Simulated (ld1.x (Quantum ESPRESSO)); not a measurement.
**Which change was made? (In, TM semilocal)**

In (Z = 49), norm-conserving Troullier–Martins (semilocal form), made with ld1.x (Quantum ESPRESSO) 7.5 (PBE, scalar-relativistic). Core [Ar] 3d10, reference 4s2 4p6 4d10 5s1.75 5p1.25. Waves: 4s (bound): rc 1.25 bohr; 4d (bound): rc 1.70 bohr; 4f channel at 0.35 Ry: rc 1.70 bohr; 4p (bound): rc 1.00 bohr. Local part: the p channel. Core correction: none.

Occupied shells without a wave of their own: 5p, 5s. They enter only through the test configuration that unscreens the potential.

Cutoffs, loose and tight: the cutoffs (Ry, on a coarse ladder) from which the occupation-weighted sum of valence levels, in a spherical-Bessel basis at the reference potential, stays within 10 and 1 mRy of its value at 400 Ry. They do not see the model core or the augmentation charge, which bear on the density cutoff. Test errors are all-electron minus pseudo excitation energies from the reference, over the configurations 4s2 4p6 4d10 5s2 5p1; 4s2 4p6 4d10 5s2 5p0; 4s2 4p6 4d10 5s1 5p0; 4s2 4p6 4d10 5s0 5p0; 4s1 4p6 4d10 5s2 5p1; 4s2 4p6 4d10 5s2 5p1.3; 4s2 4p6 4d9 5s0 5p0; variants that change the core or the reference have their own tests.

The base gives: outcome: generated, misses its reference levels by 1.55 eV; cutoff, loose: 180 Ry; cutoff, tight: 230 Ry; bound ghosts: none; largest test error (meV): -6158.

(1) After one change the result is: outcome: generated, misses its reference levels by 1.55 eV; cutoff, loose: 110 Ry; cutoff, tight: 160 Ry; bound ghosts: none; largest test error (meV): -6799. Which change was it?
A. core [Kr], valence charge 13; reference 4d10 5s2 5p1; waves now 5s (bound): rc 1.60 bohr; 5p (bound): rc 3.05 bohr; 4d (bound): rc 1.65 bohr; 4f channel at 0.35 Ry: rc 2.40 bohr; local potential the f channel
B. type RRKJ, which also changes the form from semilocal to separable; local potential the f channel; rho0 0.001
C. wave 4p (bound): rc 1.00 bohr becomes 4p (bound): rc 1.32 bohr
D. functional LDA (PZ)

Results:

(1) C. The others give: type RRKJ, which also changes the form from semilocal to separable; local potential the f channel; rho0 0.001 → outcome: failed: run_pseudo: Errors in PS-KS equation | functional LDA (PZ) → outcome: generated, misses its reference levels by 1.57 eV; cutoff, loose: 180 Ry; cutoff, tight: 230 Ry; bound ghosts: none; largest test error (meV): -6197 | core [Kr], valence charge 13; reference 4d10 5s2 5p1; waves now 5s (bound): rc 1.60 bohr; 5p (bound): rc 3.05 bohr; 4d (bound): rc 1.65 bohr; 4f channel at 0.35 Ry: rc 2.40 bohr; local potential the f channel → outcome: generated; cutoff, loose: 80 Ry; cutoff, tight: 140 Ry; bound ghosts: none; largest test error (meV): +86. In the semilocal form every listed channel keeps its own potential, so the choice of the local channel does not act on these tests. It acts once the file is put into the separable form.

Time and hardware: 5 timed runs behind this (1 unconverged or failed) lasted 0.65 to 2.1 s of wall time each (median 1.5 s), on one thread (processor not recorded).
